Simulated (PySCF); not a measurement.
The aim was a calculation of F₄MoO, charge -1, doublet, geometry from GFN2-xTB (such geometries of metal compounds can be far from the true shape) (the multiplicity is a formal guess) (all electrons, no relativity) with PySCF with PBE0/3-21G.

PySCF was given this input:
```python
from pyscf import gto, scf, dft

mol = gto.Mole()
mol.atom = '''
    Mo    0.00171657   -0.11887051    0.10250611
    O     1.05277088   -0.77685335    1.15613724
    F    -1.29992381    0.47094715   -1.00978493
    F     0.44951875    1.77144445    0.36225222
    F     1.24819029    0.30766764   -1.34858105
    F    -1.34159221   -1.30479386    0.49007434
'''
mol.basis = '3-21g'
mol.charge = -1
mol.spin = 2
mol.verbose = 5
mol.build()

mf = dft.UKS(mol)
mf.xc = 'pbe0'
mf.kernel()
```

It wrote (shortened):

```
Traceback (most recent call last):
  File "input.py", line 16, in <module>
  File "site-packages/pyscf/gto/mole.py", line 2604, in build
  File "site-packages/pyscf/gto/mole.py", line 2392, in nelec
RuntimeError: Electron number 87 and spin 2 are not consistent
Note mol.spin = 2S = Nalpha - Nbeta, not 2S+1
```

### Question
Why isn't this the intended calculation, and what should change?

### Answer
spin was given the multiplicity 2S+1, but PySCF reads 2S. The program stops before any SCF cycle: `RuntimeError: Electron number 87 and spin 2 are not consistent`. Mend: spin=1.
```diff
 mol.charge = -1
-mol.spin = 2
+mol.spin = 1
 mol.build()
```
The mended run converges to -4430.25096 Eh.
